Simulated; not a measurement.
Values are calculated unless marked as measured or tabulated.
Species: the radium ion Ra2+. Configuration: [Hg] 6p4 5f2 (not the ground configuration). Code: a radial shooting solver on a logarithmic mesh with Libxc functionals. Model: scalar-relativistic Kohn-Sham, BLYP, spin-polarised, spherical densities, finite nucleus; open shells are filled with parallel spins first (spin-orbit coupling, left out, can overturn this in heavy ions); Fermi nuclear charge, rms radius 5.7211 fm.

Normalised radial functions P(r) = r R(r), r in bohr:

```
   r/bohr * 6s down, o 5f up (the largest magnitude, 0.888, reaches the edge; | marks zero, & curves that meet)
 0.001733                             o *
 0.002779                             o  *
 0.004491                             o  *
 0.007199                             o  *
  0.01154                             o *
  0.01865                            *o
   0.0299                         *   o
  0.04833                        *    o
  0.07748                             |o *
   0.1252                             |   o  *
   0.2007                        *    |      o
   0.3218                     *       |      o
   0.5201                           o |             *
   0.8338               o             | *
    1.347  *      o                   |
     2.16          *o                 |
    3.491                  o      *   |
    5.597                         o   *
    8.973                            o*
```

6s down: eigenvalue -46.620 eV, 5 radial nodes at r = 0.0166, 0.0678, 0.174, 0.387, 0.857 bohr, <r> = 1.67 bohr, 90 % of the charge inside 2.38 bohr. 5f up: eigenvalue -9.439 eV, 1 radial node at r = 0.489 bohr, <r> = 2.28 bohr, 90 % of the charge inside 3.88 bohr.

The calculation behind this took 0.51 s of wall time on one thread of Arm Neoverse N1. The host was shared with other jobs, which can slow a run.
